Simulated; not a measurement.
`OCB(F)S` + `S[SiH2]S` → `OCS[SiH2]S` + `FBS`  (substitution at a C–B bond)

Program: an electronic-structure code. Geometries: PBE0-D4/def2-TZVP. ΔE: electronic, gas phase. CCSD(T)/CBS is the MP2 limit (def2-TZVPP, def2-QZVPP) plus CCSD(T) − MP2 in def2-TZVPP, frozen cores. This one scheme is used for every species. Functionals use def2-TZVPP. Each species was taken in one conformer, which may not be the lowest.

CCSD(T)/CBS gives +0.28 eV.

Task: Another level gave +0.27 eV. Which?
A. PBE-D4/def2-TZVPP
B. CCSD/def2-TZVPP
C. HF/def2-TZVPP
D. r2SCAN-D4/def2-TZVPP

Result: D. r2SCAN-D4 0.27, PBE-D4 0.20, CCSD/def2-TZVPP 0.35, HF/def2-TZVPP 0.42 eV.

Largest T1 diagnostic among the species: 0.014.

The D4 term adds −0.07 eV with B3LYP and −0.04 eV with PBE0; it sums over pairs of atoms, weighted by their polarisabilities, and B3LYP, whose exchange is more repulsive, gets the larger term. In def2-TZVPP, CCSD(T) changes the Hartree–Fock value by −0.12 eV (the triples alone add −0.05 eV) and MP2 changes it by −0.17 eV. From PBE to PBE0 (25 % exact exchange), in def2-TZVPP and without D4, ΔE moves by +0.06 eV.

B3LYP here is the variant with VWN-RPA as its local correlation; programs differ in this.

CCSD(T)/CBS has its own doubt, a few kJ/mol and more with outer-core shells, so smaller differences from it don't rank the levels.

Wall times of runs on species here (5 to 11 atoms): PBE-D4/def2-TZVPP single point (4 runs), 0.7 to 3.8 s each on 2 to 4 threads; CCSD(T)/def2-QZVPP single point, 3.1 min on 2 threads. They ran on Arm Neoverse V1 or Intel Xeon Platinum 8488C (where recorded). Some hosts were shared with other jobs. The program was a development build.
